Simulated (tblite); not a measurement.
Compound: C2H10O3Si2.
Structure used (GFN2-xTB), in Å, numbered top down from 1:
```
atom  x, y, z in Å
C1    -2.9690    1.2018    0.7266
O2    -1.7984    0.4679    0.8937
Si3   -0.9540   -0.2609   -0.2640
O4     0.1984   -0.9350    0.6479
C5     1.2437   -1.6851    0.1732
O6     2.4274   -0.9964    0.1095
Si7    2.7620    0.5203   -0.3727
H8    -3.2621    1.5997    1.6982
H9    -2.8160    2.0279    0.0290
H10   -3.7706    0.5694    0.3388
H11   -0.4389    0.6874   -1.2563
H12   -1.7235   -1.2994   -0.9613
H13    1.0064   -2.0876   -0.8259
H14    1.3961   -2.5267    0.8651
H15    2.3966    0.7187   -1.7813
H16    4.2020    0.4729   -0.1677
H17    2.0931    1.5371    0.4361
```

Method: GFN2-xTB as coded in tblite; computed harmonic values from a numerical Hessian at the method's own geometry, unscaled. Errors from tens to a few hundred cm⁻¹ against measured bands are possible. Modes of hydrogen on silicon can be 10 to 20 % off. One conformer, not necessarily the lowest.

Harmonic wavenumbers (cm⁻¹): 25.9, 52.6, 62.0, 84.7, 115.7, 126.1, 163.3, 181.6, 258.1, 280.4, 501.2, 584.7, 600.9, 626.5, 654.8, 743.1, 752.3, 786.7, 802.2, 808.0, 824.7, 848.8, 854.0, 1091.2, 1130.1, 1138.0, 1145.2, 1167.4, 1193.1, 1277.0, 1385.2, 1420.5, 1481.1, 1491.3, 1494.9, 2185.7, 2200.3, 2248.3, 2270.8, 2330.6, 2832.5, 2897.4, 2952.3, 2967.1, 2996.8.

A = 3886, B = 819.2, C = 731.4 MHz; mass 138.017 u (most abundant isotopes); point group C1, symmetry number 1.

What is the zero-point energy?

½Σν̃ = 26018 cm⁻¹ = 74.39 kcal/mol.

What is S at 350 K and 1 bar for an ideal gas of classical rigid rotors and harmonic oscillators?

Translation 41.50, rotation 29.79, vibration 43.05: S = 114.3 cal/(mol K).

And Cp and H(350 K) − H(0)?

Cp = 43.97 cal/(mol K), of which vibrations give 36.02 (their classical limit is 45 R = 89.4); H(350 K) − H(0) = 9.83 kcal/mol without the zero-point energy, 7.05 from vibrations.

How do the functions run with temperature in this model?

```json
{"T (K)": "50", "S (cal/(mol K))": "62.3", "Cp (cal/(mol K))": "16.7", "H − H(0) (kcal/mol)": "0.60", "G − H(0) (kcal/mol)": "-2.52", "ln q(vib)": "1.25"}
{"T (K)": "100", "S (cal/(mol K))": "75.8", "Cp (cal/(mol K))": "22.5", "H − H(0) (kcal/mol)": "1.59", "G − H(0) (kcal/mol)": "-5.99", "ln q(vib)": "3.29"}
{"T (K)": "298.15", "S (cal/(mol K))": "107.7", "Cp (cal/(mol K))": "39.4", "H − H(0) (kcal/mol)": "7.67", "G − H(0) (kcal/mol)": "-24.43", "ln q(vib)": "10.01"}
{"T (K)": "373.15", "S (cal/(mol K))": "117.2", "Cp (cal/(mol K))": "45.9", "H − H(0) (kcal/mol)": "10.87", "G − H(0) (kcal/mol)": "-32.87", "ln q(vib)": "12.20"}
{"T (K)": "500", "S (cal/(mol K))": "132.0", "Cp (cal/(mol K))": "55.1", "H − H(0) (kcal/mol)": "17.30", "G − H(0) (kcal/mol)": "-48.70", "ln q(vib)": "15.71"}
{"T (K)": "750", "S (cal/(mol K))": "157.0", "Cp (cal/(mol K))": "68.1", "H − H(0) (kcal/mol)": "32.83", "G − H(0) (kcal/mol)": "-84.92", "ln q(vib)": "22.05"}
{"T (K)": "1000", "S (cal/(mol K))": "177.8", "Cp (cal/(mol K))": "76.5", "H − H(0) (kcal/mol)": "50.98", "G − H(0) (kcal/mol)": "-126.85", "ln q(vib)": "27.76"}
```

q(vib) and H(0) count from the zero-point level.

Blend soft modes into free rotors: weight 1/[1 + (100 cm⁻¹/ν̃)⁴] for the oscillator and the rest for a rotor with moment μB/(μ + B), μ = h/(8π²ν), B = 10⁻⁴⁴ kg m². What vibrational entropy results?

37.61 cal/(mol K) in place of 43.05, which changes −T·S at 350 K by +1.90 kcal/mol.

Hindered rotation and anharmonicity are outside this model. Other conformers, if any are populated, would add a mixing term that is left out. The structure is chiral; the term R ln 2 for an equal mix with its mirror image is left out.

The GFN2-xTB harmonic vibrations run behind this (17 atoms in its input) took 1 s of wall time on one thread of Arm Neoverse N1, with a peak memory of 0.18 GiB. The host was shared with other jobs.
